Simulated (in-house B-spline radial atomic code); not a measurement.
Orbital energies and mean radii along the 88-electron series, configuration [Rn] 5f2. The effective charge is n√(-2ε), a non-relativistic measure. Computed with a B-spline radial code for spherical atoms: non-relativistic Hartree-Fock, average of the configuration, point nuclei.

This level leaves out relativity, spin-orbit splitting included, which matters for heavy ions.

```csv
ion,Z,energy of 5s (Eh),mean radius of 5s (bohr),energy of 5p (Eh),mean radius of 5p (bohr),energy of 6p (Eh),mean radius of 6p (bohr),effective charge of 5s
Pa3+,91,-10.451,0.77114,-8.4782,0.80601,-1.7602,1.9079,22.859
U4+,92,-11.483,0.7551,-9.4494,0.78764,-2.2725,1.8063,23.961
Np5+,93,-12.575,0.73967,-10.481,0.77002,-2.8257,1.718,25.075
```

Time and hardware: 3 timed runs behind this took 0.1 to 0.11 s of wall time each, on one thread (processor not recorded).
